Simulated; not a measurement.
Results of a calculation; reference values are marked as such.
Kinetic energies: the exact non-interacting value of the Kohn-Sham orbitals and orbital-free approximations, as 100 (|E| - |E exact|)/|E exact|, negative where the magnitude is too small. Species: Kr [Kr]; Br2+ [Ar] 3d10 4s2 4p3; Tc2+ [Kr] 4d5; Tb29+ [Kr]. Level of theory: non-relativistic Kohn-Sham, exchange-only PBE, spin-polarised, spherical densities, point nucleus (a radial shooting solver on a logarithmic mesh with Libxc functionals). Every spin shell is full or empty, so the densities are truly spherical. Functionals are evaluated on that one density, not self-consistently.

functional            Kr     Br2+     Tc2+    Tb29+
exact (hartree)  2751.65  2570.96  4203.51  10805.5
Thomas-Fermi       -5.87    -5.95    -5.53    -5.15
von Weizsacker    -53.66   -53.15   -56.28   -60.08
TF + vW           +40.47   +40.90   +38.18   +34.76
TF + vW/9          -0.72    -0.74    -0.67    -0.72
TF + vW/5          +3.40    +3.42    +3.21    +2.83
APBEK              +0.11    +0.10    +0.14    +0.06
revAPBEK           +0.33    +0.31    +0.34    +0.22
Perdew 92          -0.71    -0.73    -0.66    -0.71
Pearson            -1.06    -1.10    -0.96    -0.95
LKT               +21.77   +22.05   +20.37   +18.28
PG1               +17.20   +17.43   +16.05   +14.34
DePristo-Kress     -0.08    -0.09    -0.06    -0.16
Ernzerhof          -0.38    -0.39    -0.37    -0.44

Time and hardware: 4 timed runs behind this needed 0.15 to 0.17 s of wall time each, on one thread (processor not recorded).
